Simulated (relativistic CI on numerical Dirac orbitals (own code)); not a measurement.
**Slater and spin-orbit integrals, Ts⁹⁵⁺**

Method of calculation: Dirac-Coulomb-Breit CI, orbitals from a KLI potential per configuration, a model potential for QED, unscaled Slater integrals (own radial code, finite nucleus).

Slater integrals F^k, G^k are unscaled and averaged over j, outside the closed core [Ne]; ζ comes from projecting the Hamiltonian with its Breit term on Σ l·s of the shell.

- 3s²3p⁶3d⁴: F^2(3d,3d) = 1.0578e+06, F^4(3d,3d) = 682800, ζ(3d) = 1.9897e+06 cm⁻¹; <r>(3d) = 0.09621, <r^2>(3d) = 0.01073 (bohr units).
- 3s²3p⁵3d⁵: ζ(3p) = 1.9889e+07, F^2(3d,3d) = 1.0574e+06, F^4(3d,3d) = 682490, F^2(3p,3d) = 933020, G^1(3p,3d) = 1.0011e+06, G^3(3p,3d) = 660090, ζ(3d) = 1.9827e+06 cm⁻¹; <r>(3p) = 0.1022, <r^2>(3p) = 0.01237, <r>(3d) = 0.09624, <r^2>(3d) = 0.01074 (bohr units).
- 3s²3p⁴3d⁶: F^2(3p,3p) = 902270, ζ(3p) = 1.9895e+07, F^2(3d,3d) = 1.0569e+06, F^4(3d,3d) = 682150, F^2(3p,3d) = 932840, G^1(3p,3d) = 1.0012e+06, G^3(3p,3d) = 660070, ζ(3d) = 1.9757e+06 cm⁻¹; <r>(3p) = 0.1022, <r^2>(3p) = 0.01237, <r>(3d) = 0.09628, <r^2>(3d) = 0.01075 (bohr units).

Give the Racah parameters of the d shell in 3s²3p⁶3d⁴.

B = F²/49 − 5F⁴/441 = 13847 cm⁻¹ and C = 35F⁴/441 = 54191 cm⁻¹.

Averages of the first 10 configurations, taken without configuration mixing, which lowers the lowest level and can move excited configurations by several eV; other configurations of the list can lie among them:

```json
{"Configuration": "3s²3p⁶3d⁴", "Parity": "even", "States": "210", "Average energy above the lowest level (eV)": "1491.4"}
{"Configuration": "3s²3p⁵3d⁵", "Parity": "odd", "States": "1512", "Average energy above the lowest level (eV)": "3676.6"}
{"Configuration": "3s²3p⁴3d⁶", "Parity": "even", "States": "3150", "Average energy above the lowest level (eV)": "5877.2"}
{"Configuration": "3s3p⁶3d⁵", "Parity": "even", "States": "504", "Average energy above the lowest level (eV)": "6593.5"}
{"Configuration": "3p⁶3d⁶", "Parity": "even", "States": "210", "Average energy above the lowest level (eV)": "11718.0"}
{"Configuration": "3s²3p⁶3d³4s", "Parity": "even", "States": "240", "Average energy above the lowest level (eV)": "6429.1"}
{"Configuration": "3s3p⁵3d⁶", "Parity": "odd", "States": "2520", "Average energy above the lowest level (eV)": "8776.0"}
{"Configuration": "3s²3p⁶3d³4p", "Parity": "odd", "States": "720", "Average energy above the lowest level (eV)": "7552.4"}
{"Configuration": "3s²3p⁶3d³4d", "Parity": "even", "States": "1200", "Average energy above the lowest level (eV)": "8416.6"}
{"Configuration": "3s²3p⁵3d⁴4s", "Parity": "odd", "States": "2520", "Average energy above the lowest level (eV)": "8600.3"}
```

Time and hardware: the run behind this needed 2.3 s (wall time) on one thread (processor not recorded).
